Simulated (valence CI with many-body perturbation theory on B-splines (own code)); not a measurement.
# Level structure of Rn55+

Calculated by relativistic CI+MBPT: three valence electrons over a frozen Dirac-Fock core [Ar] 3d10, radial functions for each j: 11 s, 11 p, 10 d, 8 f, 5 g, 2 h, with the one-electron correlation potential Σ1, the two-electron term Σ2, the three-electron term Σ3, Breit, model QED; selected CI, second order for the rest, scaled by the run's own slope (own B-spline code, finite nucleus).

The last digits are not significant, and no measured levels were compared; by estimate large intervals hold to a few tenths of a per cent, small ones and those within an open d or f shell to about a per cent.

Levels 136 to 171 of 171, with energies above the lowest level, (4s^2 4p1/2) J=1/2. "Leading %" is the weight of the configuration and term that name the level; weights of strongly mixed levels are sums over their largest components and can fall short, so below about 35 % the name and the second component can differ from the true leading terms, or belong to a minority configuration. In the jj column 3d3/2^4 stands for four electrons in 3d with j = 3/2. Lifetimes count E1, E2, E3, M1 and M2 decay at the calculated energies, and are blank where another channel may lead or the interval is too uncertain; long ones can be off by a factor of two.

```tsv
No.	Configuration	Term	J	E (eV)	Leading %	Lifetime	g	Leading jj
136	4p2 4f	2P°	3/2	1175.7	41	744 fs	1.202	4p1/2 4p3/2 4f7/2 (75 %)
137	4p2 4f	2F°	5/2	1176.8	37	600 fs	1.031	4p1/2 4p3/2 4f7/2 (79 %)
138	4p2 4d	2P	3/2	1182.8	43	230 fs	1.188	4p3/2^2 4d5/2 (94 %)
139	4p2 4d	2D	5/2	1187.4	51	213 fs	1.159	4p3/2^2 4d5/2 (93 %)
140	4p 4d2	2H°	9/2	1193.1	23	729 fs	1.084	4p1/2 4d5/2^2 (70 %)
141	4p 4d2	2F°	5/2	1194.1	34	781 fs	1.040	4p1/2 4d5/2^2 (80 %)
142	4p 4d2	2D°	3/2	1194.3	21	711 fs	1.227	4p1/2 4d5/2^2 (78 %)
143	4p 4d2	4D°	7/2	1194.7	19	518 fs	1.161	4p1/2 4d5/2^2 (65 %)
144	4p 4d2	2P°	1/2	1202.7	70	846 fs	0.658	4p1/2 4d5/2^2 (96 %)
145	4s 4d 4f	4H°	7/2	1208.9	86	419 fs	0.694	4s 4d3/2 4f5/2 (99 %)
146	4s 4d 4f	4H°	9/2	1215.5	56	361 fs	0.982	4s 4d3/2 4f5/2 (89 %)
147	4s 4d 4f	4F°	3/2	1215.8	67	317 fs	0.556	4s 4d3/2 4f5/2 (95 %)
148	4s 4d 4f	4F°	5/2	1217.3	43	324 fs	1.014	4s 4d3/2 4f5/2 (92 %)
149	4s 4d 4f	4G°	7/2	1225.5	47	308 fs	1.034	4s 4d3/2 4f5/2 (70 %)
150	4s 4d 4f	4G°	5/2	1225.8	68	274 fs	0.702	4s 4d3/2 4f5/2 (95 %)
151	4s 4d 4f	2G°	9/2	1229.6	28	356 fs	1.154	4s 4d3/2 4f7/2 (93 %)
152	4s 4d 4f	2G°	7/2	1230.2	42	367 fs	1.052	4s 4d3/2 4f7/2 (72 %)
153	4s 4d 4f	4D°	3/2	1232.6	31	301 fs	1.305	4s 4d3/2 4f5/2 (91 %)
154	4s 4d 4f	4H°	11/2	1234.3	69	413 fs	1.132	4s 4d3/2 4f7/2 (83 %)
155	4s 4d 4f	4D°	1/2	1234.5	59	278 fs	0.443	4s 4d3/2 4f5/2 (92 %)
156	4s 4d 4f	4P°	5/2	1234.5	31	349 fs	1.281	4s 4d3/2 4f7/2 (93 %)
157	4s 4d 4f	2F°	7/2	1237.0	24	307 fs	1.138	4s 4d3/2 4f7/2 (88 %)
158	4s 4d 4f	2H°	9/2	1239.0	62	388 fs	0.972	4s 4d3/2 4f7/2 (83 %)
159	4s 4d 4f	2F°	5/2	1242.2	35	299 fs	1.171	4s 4d3/2 4f7/2 (90 %)
160	4s 4d 4f	2D°	3/2	1245.2	36	300 fs	1.064	4s 4d3/2 4f7/2 (85 %)
161	4s 4d 4f	4G°	9/2	1262.4	54	879 fs	1.122	4s 4d5/2 4f5/2 (93 %)
162	4s 4d 4f	4G°	7/2	1263.8	30	780 fs	1.162	4s 4d5/2 4f5/2 (94 %)
163	4s 4d 4f	4D°	5/2	1265.2	44	773 fs	1.177	4s 4d5/2 4f5/2 (94 %)
164	4s 4d 4f	4H°	13/2	1267.2	100	1.76 ps	1.224	4s 4d5/2 4f7/2 (100 %)
165	4s 4d 4f	4D°	3/2	1268.4	45	729 fs	1.150	4s 4d5/2 4f5/2 (94 %)
166	4s 4d 4f	4G°	11/2	1269.0	53	856 fs	1.190	4s 4d5/2 4f5/2 (66 %)
167	4s 4d 4f	4P°	1/2	1270.8	83	793 fs	2.223	4s 4d5/2 4f5/2 (99 %)
168	4s 4d 4f	2G°	7/2	1271.2	64	764 fs	0.964	4s 4d5/2 4f5/2 (73 %)
169	4s 4d 4f	4F°	9/2	1271.3	60	1.09 ps	1.238	4s 4d5/2 4f7/2 (97 %)
170	4s 4d 4f	2F°	5/2	1274.6	56	827 fs	0.927	4s 4d5/2 4f5/2 (88 %)
171	4s 4d 4f	2D°	3/2	1275.8	52	810 fs	1.082	4s 4d5/2 4f5/2 (73 %)
```

Run time: the calculation behind this took 98 s of wall time on one thread of Arm Neoverse V1. The host was shared with other jobs, which can slow a run.
